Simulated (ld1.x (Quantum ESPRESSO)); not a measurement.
# What one change does to a pseudopotential (astatine, ultrasoft)

```json
{
 "Element": "astatine (At)",
 "Generator": "ld1.x (Quantum ESPRESSO) 7.5",
 "Type": "ultrasoft",
 "Functional": "PW91",
 "Relativity": "scalar-relativistic",
 "Frozen core": "[Xe] 4f14",
 "Valence charge": "17",
 "Reference configuration": "5d10 6s1.75 6p5.25",
 "Partial waves": "6s (bound): rcut 1.30, rcutus 1.70 bohr; 6s channel at 0.15 Ry: rcut 1.30, rcutus 1.70 bohr; 6p (bound): rcut 2.05, rcutus 2.25 bohr; 6p channel at 3.9 Ry: rcut 2.05, rcutus 2.25 bohr; 5d (bound): rcut 1.60, rcutus 2.05 bohr; 5d channel at 1.8 Ry: rcut 1.60, rcutus 2.05 bohr",
 "Local potential": "all-electron potential smoothed inside 1.65 bohr (lloc = -1)",
 "Core correction": "a·sin(br)/r model core inside 1.40 bohr",
 "Augmentation charge": "PSQ, inside the norm-conserving radii"
}
```

Change: waves 6p (bound): rcut 2.05, rcutus 3.00 bohr; 6p channel at 3.9 Ry: rcut 2.05, rcutus 3.00 bohr.

Cutoffs: the cutoffs (Ry, on a coarse ladder) from which the occupation-weighted sum of valence levels, in a spherical-Bessel basis at the reference potential, stays within 10 and 1 mRy of its value at 400 Ry; they do not see the model core or the augmentation charge, which bear on the density cutoff. Errors are all-electron minus pseudo energies relative to the spin-unpolarised reference configuration.

**Question.** Predict the effect on cutoff, ghosts and configuration errors.

**Answer.** The potential gets neither clearly harder nor softer (35 Ry and 55 Ry → 35 Ry and 55 Ry); both files keep a bound ghost (s); of the 7 tests that both files solve, the error grows in 5 and shrinks in 0 by more than 15 % and 0.3 meV (median size 13.0 → 13.4 meV). More of the atom is replaced by a form fitted at one configuration, so other configurations suffer.

```tsv
quantity	base	changed
cutoff, loose	35 Ry	35 Ry
cutoff, tight	55 Ry	55 Ry
bound ghosts	s	s
error for 5d10 6s2 6p5, meV [ΔE -3.19 eV]	0.0	-2.7
error for 5d10 6s2 6p4, meV [ΔE 7.35 eV]	-3.5	-7.1
error for 5d10 6s2 6p3, meV [ΔE 26.12 eV]	-13	-13
error for 5d9 6s2 6p6, meV [ΔE 31.55 eV]	-26	-248
error for 5d10 6s2 6p1, meV [ΔE 91.06 eV]	-64	-80
error for 5d10 6s2 6p5.3, meV [ΔE -4.88 eV]	+0.3	-1.3
error for 5d10 6s2 6p2, meV [ΔE 53.84 eV]	-32	-32
lowest overlap eigenvalue by channel	s 0.49, p 0.54, d 0.75	s 0.49, p 0.50, d 0.75
```

 A true bound ghost makes a file unfit for plane-wave use even where its test errors are small: the radial tests pick states by their node count and pass the ghost by.

Time and hardware: of two timed runs behind this, the shorter took 2.4 s of wall time and the longer 3.5 s, on one thread (processor not recorded).
